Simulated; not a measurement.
Effect of the nuclear size on the berkelium ion Bk3+, [Rn] 5f8. All-electron calculation, Dirac Kohn-Sham, PBE, spin-unpolarised, spherical densities, finite nucleus; open shells fill j = l - 1/2 first; Fermi nuclear charge, rms radius 5.82 fm. Program: a radial shooting solver on a logarithmic mesh with Libxc functionals. The rms radius is varied about that value; shifts are against it.

rms radius (fm) = 4.8558: total energy shift (eV) -182; density at nucleus (e/bohr^3) 1.061e+07; 1s1/2 shift (meV) -69100; 2s1/2 shift (meV) -12300; 5p1/2 shift (meV) -16.1; 6s1/2 shift (meV) -43.4; 6p1/2 shift (meV) -2.41; 5f7/2 shift (meV) 3.64; 7s1/2 (empty) shift (meV) -7.59
rms radius (fm) = 5.3094: total energy shift (eV) -97.2; density at nucleus (e/bohr^3) 1.002e+07; 1s1/2 shift (meV) -37000; 2s1/2 shift (meV) -6590; 5p1/2 shift (meV) -8.64; 6s1/2 shift (meV) -23.2; 6p1/2 shift (meV) -1.29; 5f7/2 shift (meV) 1.95; 7s1/2 (empty) shift (meV) -4.06
rms radius (fm) = 5.8153: total energy shift (eV) 0; density at nucleus (e/bohr^3) 9.453e+06; 1s1/2 shift (meV) 0.000; 2s1/2 shift (meV) 0.000; 5p1/2 shift (meV) 0.000; 6s1/2 shift (meV) 0.000; 6p1/2 shift (meV) 0.000; 5f7/2 shift (meV) 0.000; 7s1/2 (empty) shift (meV) 0.000
rms radius (fm) = 6.1293: total energy shift (eV) 61.9; density at nucleus (e/bohr^3) 9.138e+06; 1s1/2 shift (meV) 23600; 2s1/2 shift (meV) 4200; 5p1/2 shift (meV) 5.53; 6s1/2 shift (meV) 14.8; 6p1/2 shift (meV) 0.827; 5f7/2 shift (meV) -1.24; 7s1/2 (empty) shift (meV) 2.58
rms radius (fm) = 6.7341: total energy shift (eV) 184; density at nucleus (e/bohr^3) 8.601e+06; 1s1/2 shift (meV) 70200; 2s1/2 shift (meV) 12500; 5p1/2 shift (meV) 16.5; 6s1/2 shift (meV) 44.0; 6p1/2 shift (meV) 2.47; 5f7/2 shift (meV) -3.70; 7s1/2 (empty) shift (meV) 7.69

Slopes of the eigenvalues against <r^2> in GHz/fm^2, as finite differences over the two radii next to the reference (eigenvalue slopes, not the field-shift constants of lines): 1s1/2 1560000, 2s1/2 278000, 5p1/2 365, 6s1/2 981, 6p1/2 54.6, 5f7/2 -82.2, 7s1/2 (empty) 171.

Cost: 5 timed runs behind this took 0.43 to 0.46 s of wall time each (median 0.44 s), on one thread (processor not recorded).
